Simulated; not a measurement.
**Nudged elastic band run: H₁₀N₃Si₂**

input.yaml

```yaml
crystal:
  periodic: [false, false, false]
  atoms:
    - { symbol: Si, position_ang: [-0.216297, 0.364412, -0.100059] }
    - { symbol: H, position_ang: [-0.544115, 0.847235, 1.295046] }
    - { symbol: "N", position_ang: [1.51117, 0.583475, -0.175646] }
    - { symbol: H, position_ang: [2.040778, 0.388681, 0.67574] }
    - { symbol: H, position_ang: [2.018806, 0.258746, -0.999789] }
    - { symbol: "N", position_ang: [-0.796053, 1.210209, -1.498755] }
    - { symbol: H, position_ang: [-1.79574, 1.179262, -1.695843] }
    - { symbol: H, position_ang: [-0.405241, 2.130909, -1.696866] }
    - { symbol: "N", position_ang: [-1.04724, -1.165903, -0.177814] }
    - { symbol: H, position_ang: [-1.050433, -1.740815, 0.665588] }
    - { symbol: H, position_ang: [-0.934093, -1.747826, -1.009231] }
    - { symbol: Si, position_ang: [0.492151, -0.492566, 3.513262] }
    - { symbol: H, position_ang: [-0.611623, -1.447895, 3.156894] }
    - { symbol: H, position_ang: [1.417912, -1.143464, 4.506873] }
    - { symbol: H, position_ang: [-0.07418, 0.775537, 4.078702] }
magnetization:
  spin_polarized: true
  initial_magnetization: 1
basis:
  gaussian: { orbitals: "6-31G*" }
hamiltonian:
  xc: pbe
  dispersion: d4
neb:
  order_check: false
  images: 5
  f_tol: 0.05
  max_iterations: 60
  final_atoms:
    - { symbol: Si, position_ang: [0.06420475, 0.02012685, -0.47028727] }
    - { symbol: H, position_ang: [-0.00138645, -0.08916018, 2.66110096] }
    - { symbol: "N", position_ang: [1.63572426, -0.06626773, -1.26163536] }
    - { symbol: H, position_ang: [2.40870491, -0.4855946, -0.74160238] }
    - { symbol: H, position_ang: [1.94141633, 0.80689827, -1.69894485] }
    - { symbol: "N", position_ang: [-0.69018321, 1.50765445, -1.04298569] }
    - { symbol: H, position_ang: [-1.63443665, 1.38113266, -1.41802949] }
    - { symbol: H, position_ang: [-0.67133825, 2.31661277, -0.41832642] }
    - { symbol: "N", position_ang: [-0.89531672, -1.30562908, -1.12506644] }
    - { symbol: H, position_ang: [-1.55105299, -1.77156389, -0.49443256] }
    - { symbol: H, position_ang: [-0.35216018, -2.00392012, -1.64050084] }
    - { symbol: Si, position_ang: [-0.04961276, -0.08044323, 4.16311482] }
    - { symbol: H, position_ang: [-0.77905097, -1.29267652, 4.66147824] }
    - { symbol: H, position_ang: [1.34273895, -0.0858, 4.72054156] }
    - { symbol: H, position_ang: [-0.76244902, 1.14862734, 4.64367771] }
  initial_path:
    images:
      - { positions_ang: [[-0.216297, 0.364412, -0.100059], [-0.544115, 0.847235, 1.295046], [1.51117, 0.583475, -0.175646], [2.040778, 0.388681, 0.67574], [2.018806, 0.258746, -0.999789], [-0.796053, 1.210209, -1.498755], [-1.79574, 1.179262, -1.695843], [-0.405241, 2.130909, -1.696866], [-1.04724, -1.165903, -0.177814], [-1.050433, -1.740815, 0.665588], [-0.934093, -1.747826, -1.009231], [0.492151, -0.492566, 3.513262], [-0.611623, -1.447895, 3.156894], [1.417912, -1.143464, 4.506873], [-0.07418, 0.775537, 4.078702]] }
      - { positions_ang: [[-0.13952334, 0.24178796, -0.06665903], [-0.36944658, 0.56646701, 1.43329054], [1.58784428, 0.40529406, -0.30771753], [2.11790581, -0.02534405, 0.204637], [2.08452151, 0.49975288, -0.91292489], [-0.82344105, 1.29021342, -1.20951535], [-1.82721716, 1.23979358, -1.44174911], [-0.39892338, 2.21623165, -1.36335286], [-0.95906319, -1.28340069, -0.3233956], [-1.13729291, -1.87664564, 0.46193467], [-0.86235081, -1.75570964, -1.2201072], [0.30968682, -0.32385482, 3.49864392], [-0.66468163, -1.35376733, 3.42073313], [1.38221843, -0.76382915, 4.33267334], [-0.2944348, 0.92300774, 4.03161096]] }
      - { positions_ang: [[-0.06274968, 0.11916393, -0.03325905], [-0.19477817, 0.28569902, 1.57153508], [1.66451856, 0.22711312, -0.43978906], [2.19503362, -0.4393691, -0.266466], [2.15023702, 0.74075977, -0.82606077], [-0.85082909, 1.37021785, -0.9202757], [-1.85869432, 1.30032517, -1.18765522], [-0.39260576, 2.3015543, -1.02983973], [-0.87088637, -1.40089838, -0.46897721], [-1.22415283, -2.01247627, 0.25828135], [-0.79060863, -1.76359328, -1.43098339], [0.12722263, -0.15514364, 3.48402583], [-0.71774026, -1.25963966, 3.68457227], [1.34652486, -0.3841943, 4.15847367], [-0.5146896, 1.07047847, 3.98451993]] }
      - { positions_ang: [[0.01402399, -0.00346011, 0.00014092], [-0.02010975, 0.00493104, 1.70977962], [1.74119283, 0.04893218, -0.57186058], [2.27216143, -0.85339415, -0.73756899], [2.21595253, 0.98176665, -0.73919666], [-0.87821714, 1.45022227, -0.63103606], [-1.89017147, 1.36085675, -0.93356132], [-0.38628815, 2.38687696, -0.69632659], [-0.78270956, -1.51839607, -0.61455881], [-1.31101274, -2.14830691, 0.05462802], [-0.71886644, -1.77147692, -1.64185959], [-0.05524155, 0.01356753, 3.46940775], [-0.77079888, -1.16551199, 3.9484114], [1.31083129, -0.00455945, 3.98427401], [-0.7349444, 1.21794921, 3.93742889]] }
      - { positions_ang: [[0.03075091, 0.00440221, -0.15666848], [-0.01386865, -0.0264327, 2.02688673], [1.70603664, 0.01053221, -0.80178551], [2.31767592, -0.7307943, -0.73891345], [2.12444047, 0.92347719, -1.05911272], [-0.81553916, 1.46936633, -0.7683526], [-1.80492653, 1.36761539, -1.09505071], [-0.48130485, 2.36345556, -0.60365987], [-0.82024528, -1.44747374, -0.78472802], [-1.39102616, -2.0227259, -0.12839217], [-0.59663102, -1.84895798, -1.64140667], [-0.05336529, -0.01776939, 3.70064344], [-0.77354958, -1.20790017, 4.18610035], [1.32146718, -0.03163963, 4.22969652], [-0.74411261, 1.19484192, 4.17284517]] }
      - { positions_ang: [[0.04747783, 0.01226453, -0.31347787], [-0.00762755, -0.05779644, 2.34399384], [1.67088045, -0.02786776, -1.03171043], [2.36319042, -0.60819445, -0.74025792], [2.0329284, 0.86518773, -1.37902879], [-0.75286119, 1.48851039, -0.90566914], [-1.71968159, 1.37437402, -1.2565401], [-0.57632155, 2.34003417, -0.51099314], [-0.857781, -1.37655141, -0.95489723], [-1.47103957, -1.89714489, -0.31141236], [-0.4743956, -1.92643905, -1.64095375], [-0.05148902, -0.04910631, 3.93187913], [-0.77630028, -1.25028834, 4.4237893], [1.33210307, -0.05871981, 4.47511904], [-0.75328081, 1.17173463, 4.40826144]] }
      - { positions_ang: [[0.06420475, 0.02012685, -0.47028727], [-0.00138645, -0.08916018, 2.66110096], [1.63572426, -0.06626773, -1.26163536], [2.40870491, -0.4855946, -0.74160238], [1.94141633, 0.80689827, -1.69894485], [-0.69018321, 1.50765445, -1.04298569], [-1.63443665, 1.38113266, -1.41802949], [-0.67133825, 2.31661277, -0.41832642], [-0.89531672, -1.30562908, -1.12506644], [-1.55105299, -1.77156389, -0.49443256], [-0.35216018, -2.00392012, -1.64050084], [-0.04961276, -0.08044323, 4.16311482], [-0.77905097, -1.29267652, 4.66147824], [1.34273895, -0.0858, 4.72054156], [-0.76244902, 1.14862734, 4.64367771]] }
```

Run as:

```bash
$ dft run input.yaml --threads 4 --pin off --max-ram 5120MiB --backend cpu --events-out ev --progress --plain --runs-dir out
```

Output, in part (warnings, iteration lines):

```
NEB end point (image 0): max|allowed force component| = 1.284e-2 eV/Å (the criterion of neb.relax_end_points is 1.000e-2)
NEB end point (image 6): max|allowed force component| = 1.465e-2 eV/Å (the criterion of neb.relax_end_points is 1.000e-2)
NEB iter   1: max|band force component| = 1.969e1 eV/Å  barrier→ = 3.4406 eV  barrier← = 3.3069 eV  Δτ_max = 0.2000 Å  (235 SCF iters)
NEB iter   2: max|band force component| = 1.370e0 eV/Å  barrier→ = 0.6009 eV  barrier← = 0.4672 eV  Δτ_max = 0.2000 Å  (169 SCF iters)
NEB iter   3: max|band force component| = 7.939e-1 eV/Å  barrier→ = 0.3809 eV  barrier← = 0.2471 eV  Δτ_max = 0.1994 Å  (163 SCF iters)
NEB iter   4: max|band force component| = 5.547e-1 eV/Å  barrier→ = 0.3113 eV  barrier← = 0.1775 eV  Δτ_max = 0.2000 Å  (158 SCF iters)
NEB iter   5: max|band force component| = 3.430e-1 eV/Å  barrier→ = 0.2734 eV  barrier← = 0.1396 eV  CI = image 4  Δτ_max = 0.2000 Å  (157 SCF iters)
NEB iter   6: max|band force component| = 2.126e0 eV/Å  barrier→ = 0.3516 eV  barrier← = 0.2179 eV  CI = image 4  Δτ_max = 0.0999 Å  (160 SCF iters)
NEB iter   7: max|band force component| = 3.135e-1 eV/Å  barrier→ = 0.3511 eV  barrier← = 0.2173 eV  CI = image 4  Δτ_max = 0.1331 Å  (158 SCF iters)
NEB iter   8: max|band force component| = 1.607e-1 eV/Å  barrier→ = 0.3527 eV  barrier← = 0.2189 eV  CI = image 4  Δτ_max = 0.0890 Å  (159 SCF iters)
NEB iter   9: max|band force component| = 1.642e-1 eV/Å  barrier→ = 0.3408 eV  barrier← = 0.2070 eV  CI = image 4  Δτ_max = 0.0448 Å  (153 SCF iters)
NEB iter  10: max|band force component| = 1.439e-1 eV/Å  barrier→ = 0.3374 eV  barrier← = 0.2036 eV  CI = image 4  Δτ_max = 0.0448 Å  (162 SCF iters)
NEB iter  11: max|band force component| = 1.759e-1 eV/Å  barrier→ = 0.3331 eV  barrier← = 0.1993 eV  CI = image 4  Δτ_max = 0.0447 Å  (159 SCF iters)
NEB iter  12: max|band force component| = 1.846e-1 eV/Å  barrier→ = 0.3274 eV  barrier← = 0.1936 eV  CI = image 4  Δτ_max = 0.0896 Å  (159 SCF iters)
NEB iter  13: max|band force component| = 2.649e-1 eV/Å  barrier→ = 0.3192 eV  barrier← = 0.1854 eV  CI = image 4  Δτ_max = 0.1772 Å  (156 SCF iters)
NEB iter  14: max|band force component| = 2.349e-1 eV/Å  barrier→ = 0.3034 eV  barrier← = 0.1697 eV  CI = image 4  Δτ_max = 0.1759 Å  (157 SCF iters)
NEB iter  15: max|band force component| = 4.157e-1 eV/Å  barrier→ = 0.3302 eV  barrier← = 0.1964 eV  CI = image 4  Δτ_max = 0.0885 Å  (159 SCF iters)
NEB iter  16: max|band force component| = 2.935e-1 eV/Å  barrier→ = 0.3306 eV  barrier← = 0.1968 eV  CI = image 4  Δτ_max = 0.1204 Å  (156 SCF iters)
NEB iter  17: max|band force component| = 2.696e-1 eV/Å  barrier→ = 0.2990 eV  barrier← = 0.1652 eV  CI = image 4  Δτ_max = 0.0595 Å  (158 SCF iters)
NEB iter  18: max|band force component| = 2.809e-1 eV/Å  barrier→ = 0.2804 eV  barrier← = 0.1466 eV  CI = image 4  Δτ_max = 0.1182 Å  (159 SCF iters)
NEB iter  19: max|band force component| = 3.077e-1 eV/Å  barrier→ = 0.3244 eV  barrier← = 0.1907 eV  CI = image 4  Δτ_max = 0.1196 Å  (160 SCF iters)
NEB iter  20: max|band force component| = 2.282e-1 eV/Å  barrier→ = 0.3534 eV  barrier← = 0.2197 eV  CI = image 4  Δτ_max = 0.1197 Å  (159 SCF iters)
NEB iter  21: max|band force component| = 3.686e-1 eV/Å  barrier→ = 0.3376 eV  barrier← = 0.2039 eV  CI = image 4  Δτ_max = 0.0599 Å  (158 SCF iters)
NEB iter  22: max|band force component| = 3.431e-1 eV/Å  barrier→ = 0.3000 eV  barrier← = 0.1662 eV  CI = image 4  Δτ_max = 0.0600 Å  (159 SCF iters)
NEB iter  23: max|band force component| = 3.378e-1 eV/Å  barrier→ = 0.2665 eV  barrier← = 0.1327 eV  CI = image 4  Δτ_max = 0.1186 Å  (158 SCF iters)
NEB iter  24: max|band force component| = 3.184e-1 eV/Å  barrier→ = 0.2169 eV  barrier← = 0.0831 eV  CI = image 4  Δτ_max = 0.1184 Å  (160 SCF iters)
NEB iter  25: max|band force component| = 2.742e-1 eV/Å  barrier→ = 0.2402 eV  barrier← = 0.1065 eV  CI = image 4  Δτ_max = 0.1198 Å  (158 SCF iters)
NEB iter  26: max|band force component| = 2.376e-1 eV/Å  barrier→ = 0.2329 eV  barrier← = 0.0992 eV  CI = image 4  Δτ_max = 0.1201 Å  (155 SCF iters)
NEB iter  27: max|band force component| = 2.833e-1 eV/Å  barrier→ = 0.2176 eV  barrier← = 0.0838 eV  CI = image 4  Δτ_max = 0.0597 Å  (154 SCF iters)
NEB iter  28: max|band force component| = 2.134e-1 eV/Å  barrier→ = 0.2042 eV  barrier← = 0.0704 eV  CI = image 4  Δτ_max = 0.0603 Å  (158 SCF iters)
NEB iter  29: max|band force component| = 2.350e-1 eV/Å  barrier→ = 0.2005 eV  barrier← = 0.0667 eV  CI = image 4  Δτ_max = 0.0599 Å  (155 SCF iters)
NEB iter  30: max|band force component| = 2.396e-1 eV/Å  barrier→ = 0.2090 eV  barrier← = 0.0752 eV  CI = image 4  Δτ_max = 0.1192 Å  (158 SCF iters)
NEB iter  31: max|band force component| = 3.136e-1 eV/Å  barrier→ = 0.2403 eV  barrier← = 0.1065 eV  CI = image 4  Δτ_max = 0.0598 Å  (151 SCF iters)
NEB iter  32: max|band force component| = 2.583e-1 eV/Å  barrier→ = 0.2547 eV  barrier← = 0.1210 eV  CI = image 4  Δτ_max = 0.0598 Å  (157 SCF iters)
NEB iter  33: max|band force component| = 2.647e-1 eV/Å  barrier→ = 0.2624 eV  barrier← = 0.1286 eV  CI = image 4  Δτ_max = 0.1193 Å  (157 SCF iters)
NEB iter  34: max|band force component| = 2.757e-1 eV/Å  barrier→ = 0.2634 eV  barrier← = 0.1296 eV  CI = image 4  Δτ_max = 0.1975 Å  (157 SCF iters)
NEB iter  35: max|band force component| = 3.440e-1 eV/Å  barrier→ = 0.2213 eV  barrier← = 0.0875 eV  CI = image 4  Δτ_max = 0.0982 Å  (160 SCF iters)
NEB iter  36: max|band force component| = 2.692e-1 eV/Å  barrier→ = 0.1890 eV  barrier← = 0.0552 eV  CI = image 4  Δτ_max = 0.1960 Å  (161 SCF iters)
NEB iter  37: max|band force component| = 2.577e-1 eV/Å  barrier→ = 0.1508 eV  barrier← = 0.0171 eV  CI = image 4  Δτ_max = 0.1971 Å  (163 SCF iters)
NEB iter  38: max|band force component| = 4.454e-1 eV/Å  barrier→ = 0.1505 eV  barrier← = 0.0168 eV  CI = image 4  Δτ_max = 0.0997 Å  (158 SCF iters)
NEB iter  39: max|band force component| = 4.912e-1 eV/Å  barrier→ = 0.1499 eV  barrier← = 0.0162 eV  CI = image 4  Δτ_max = 0.1982 Å  (154 SCF iters)
NEB iter  40: max|band force component| = 5.366e-1 eV/Å  barrier→ = 0.1629 eV  barrier← = 0.0291 eV  CI = image 4  Δτ_max = 0.1984 Å  (157 SCF iters)
NEB iter  41: max|band force component| = 4.938e-1 eV/Å  barrier→ = 0.1716 eV  barrier← = 0.0379 eV  CI = image 4  Δτ_max = 0.1989 Å  (158 SCF iters)
NEB iter  42: max|band force component| = 3.596e-1 eV/Å  barrier→ = 0.1545 eV  barrier← = 0.0207 eV  CI = image 4  Δτ_max = 0.1983 Å  (158 SCF iters)
NEB iter  43: max|band force component| = 3.458e-1 eV/Å  barrier→ = 0.1299 eV  barrier← = -0.0038 eV  CI = image 4  Δτ_max = 0.0996 Å  (149 SCF iters)
NEB iter  44: max|band force component| = 3.113e-1 eV/Å  barrier→ = 0.1252 eV  barrier← = -0.0085 eV  CI = image 4  Δτ_max = 0.1987 Å  (153 SCF iters)
NEB iter  45: max|band force component| = 3.361e-1 eV/Å  barrier→ = 0.1220 eV  barrier← = -0.0118 eV  CI = image 4  Δτ_max = 0.1983 Å  (157 SCF iters)
NEB iter  46: max|band force component| = 2.689e-1 eV/Å  barrier→ = 0.1291 eV  barrier← = -0.0047 eV  CI = image 4  Δτ_max = 0.1985 Å  (156 SCF iters)
NEB iter  47: max|band force component| = 3.238e-1 eV/Å  barrier→ = 0.1319 eV  barrier← = -0.0019 eV  CI = image 4  Δτ_max = 0.0715 Å  (157 SCF iters)
NEB iter  48: max|band force component| = 3.614e-1 eV/Å  barrier→ = 0.1318 eV  barrier← = -0.0020 eV  CI = image 4  Δτ_max = 0.1015 Å  (152 SCF iters)
NEB iter  49: max|band force component| = 4.254e-1 eV/Å  barrier→ = 0.1414 eV  barrier← = 0.0076 eV  CI = image 4  Δτ_max = 0.1982 Å  (158 SCF iters)
NEB iter  50: max|band force component| = 3.946e-1 eV/Å  barrier→ = 0.1304 eV  barrier← = -0.0033 eV  CI = image 4  Δτ_max = 0.1489 Å  (159 SCF iters)
NEB iter  51: max|band force component| = 5.312e-1 eV/Å  barrier→ = 0.1542 eV  barrier← = 0.0204 eV  CI = image 4  Δτ_max = 0.2000 Å  (158 SCF iters)
NEB iter  52: max|band force component| = 6.643e-1 eV/Å  barrier→ = 0.1575 eV  barrier← = 0.0237 eV  CI = image 4  Δτ_max = 0.1984 Å  (143 SCF iters)
NEB iter  53: max|band force component| = 4.100e-1 eV/Å  barrier→ = 0.1318 eV  barrier← = -0.0019 eV  CI = image 4  Δτ_max = 0.1498 Å  (151 SCF iters)
NEB iter  54: max|band force component| = 3.936e-1 eV/Å  barrier→ = 0.1241 eV  barrier← = -0.0097 eV  CI = image 4  Δτ_max = 0.1235 Å  (152 SCF iters)
NEB iter  55: max|band force component| = 3.371e-1 eV/Å  barrier→ = 0.1221 eV  barrier← = -0.0116 eV  CI = image 4  Δτ_max = 0.1052 Å  (153 SCF iters)
NEB iter  56: max|band force component| = 2.709e-1 eV/Å  barrier→ = 0.1191 eV  barrier← = -0.0146 eV  CI = image 4  Δτ_max = 0.0769 Å  (155 SCF iters)
NEB iter  57: max|band force component| = 2.172e-1 eV/Å  barrier→ = 0.1071 eV  barrier← = -0.0267 eV  CI = image 4  Δτ_max = 0.0908 Å  (154 SCF iters)
NEB iter  58: max|band force component| = 2.830e0 eV/Å  barrier→ = 0.1054 eV  barrier← = -0.0284 eV  CI = image 5  Δτ_max = 0.1971 Å  (148 SCF iters)
NEB iter  59: max|band force component| = 1.156e0 eV/Å  barrier→ = 0.2788 eV  barrier← = 0.1451 eV  CI = image 4  Δτ_max = 0.2000 Å  (148 SCF iters)
NEB iter  60: max|band force component| = 1.116e0 eV/Å  barrier→ = 0.1949 eV  barrier← = 0.0611 eV  CI = image 4  Δτ_max = 0.1952 Å  (151 SCF iters)
Error: NEB band did not converge after 60 iterations: max|band force component| = 1.12e0 eV/Å (threshold 5.0e-2); raise `neb.max_iterations` in a new run, which can start from the last band evaluated (`neb.initial_path`, with `crystal.atoms` and `neb.final_atoms` set to its first and last images), …
```

The run ended unconverged. The band didn't meet its force threshold, so its energies are provisional: the largest band force was still 1.12 eV/Å, and over the last iterations the top moved between 0.13 and 0.28 eV. Neighbouring images lie up to 3.7 Å apart, so the band is torn or far too coarse. Inner images lie below an end point, which means an intermediate or an end that isn't the lowest structure nearby.

Final band (atoms are numbered from 1 in the order of the input):

```
image  path coordinate (Å)  energy (kJ/mol)  Si1–H2 (Å)  H2–Si12 (Å)
    0                 0.00              0.0        1.51         2.79
    1                 2.61              0.2        1.52         2.52
    2                 5.23              1.5        1.52         2.71
    3                 7.84             -0.3        1.52         2.43
    4                10.45             18.8        1.56         2.08
    5                14.19             10.2        3.43         1.50
    6                17.94             12.9        3.13         1.50
```

Time of the run: 8.2 min on 4 threads of Arm Neoverse V2 (shared host), peak memory 0.2 GiB.
